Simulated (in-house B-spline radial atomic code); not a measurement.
The outermost shell (largest non-relativistic mean radius) with and without relativity; Dirac values are averaged over j. Computed with an all-electron radial atomic-structure program (B-spline basis): non-relativistic Hartree-Fock and Dirac-Hartree-Fock, averages of the configuration (point nuclei without relativity, finite nuclei with it).

For ions that NIST doesn't list, the configuration is carried over from the isoelectronic series.

```json
{"ion": "K4+", "configuration": "[Ne] 3s2 3p3", "outermost shell": "3p", "radius non-relativistic (bohr)": "1.25", "radius Dirac (bohr)": "1.2486", "radius change (%)": "-0.11267", "level non-relativistic (eV)": "-79.582", "level Dirac (eV)": "-79.616", "spin-orbit splitting (eV)": "0.35823"}
{"ion": "Kr4+", "configuration": "[Ar] 3d10 4s2 4p2", "outermost shell": "4p", "radius non-relativistic (bohr)": "1.6216", "radius Dirac (bohr)": "1.6132", "radius change (%)": "-0.51796", "level non-relativistic (eV)": "-62.628", "level Dirac (eV)": "-62.829", "spin-orbit splitting (eV)": "0.9529"}
{"ion": "Zr4+", "configuration": "[Ar] 3d10 4s2 4p6", "outermost shell": "4p", "radius non-relativistic (bohr)": "1.3304", "radius Dirac (bohr)": "1.3218", "radius change (%)": "-0.64534", "level non-relativistic (eV)": "-80.301", "level Dirac (eV)": "-80.635", "spin-orbit splitting (eV)": "2.017"}
{"ion": "Ru4+", "configuration": "[Kr] 4d4", "outermost shell": "4d", "radius non-relativistic (bohr)": "1.3593", "radius Dirac (bohr)": "1.3691", "radius change (%)": "0.72424", "level non-relativistic (eV)": "-59.818", "level Dirac (eV)": "-59.132", "spin-orbit splitting (eV)": "0.43529"}
{"ion": "At4+", "configuration": "[Xe] 4f14 5d10 6s2 6p1", "outermost shell": "6p", "radius non-relativistic (bohr)": "2.2718", "radius Dirac (bohr)": "2.1895", "radius change (%)": "-3.6206", "level non-relativistic (eV)": "-45.700", "level Dirac (eV)": "-47.027", "spin-orbit splitting (eV)": "4.539"}
{"ion": "Fm4+", "configuration": "[Rn] 5f10", "outermost shell": "6p", "radius non-relativistic (bohr)": "1.6061", "radius Dirac (bohr)": "1.4947", "radius change (%)": "-6.932", "level non-relativistic (eV)": "-69.860", "level Dirac (eV)": "-76.183", "spin-orbit splitting (eV)": "18.363"}
{"ion": "Rg4+", "configuration": "[Rn] 5f14 6d5 7s2", "outermost shell": "7s", "radius non-relativistic (bohr)": "2.5769", "radius Dirac (bohr)": "2.1188", "radius change (%)": "-17.78", "level non-relativistic (eV)": "-41.967", "level Dirac (eV)": "-52.383", "spin-orbit splitting (eV)": "-"}
{"ion": "Fl4+", "configuration": "[Rn] 5f14 6d9 7s1", "outermost shell": "7s", "radius non-relativistic (bohr)": "2.5", "radius Dirac (bohr)": "1.9739", "radius change (%)": "-21.045", "level non-relativistic (eV)": "-43.087", "level Dirac (eV)": "-57.021", "spin-orbit splitting (eV)": "-"}
```

Run times: 16 timed runs behind this took 0.03 to 2.3 s of wall time each (median 0.59 s), on one thread (processor not recorded).
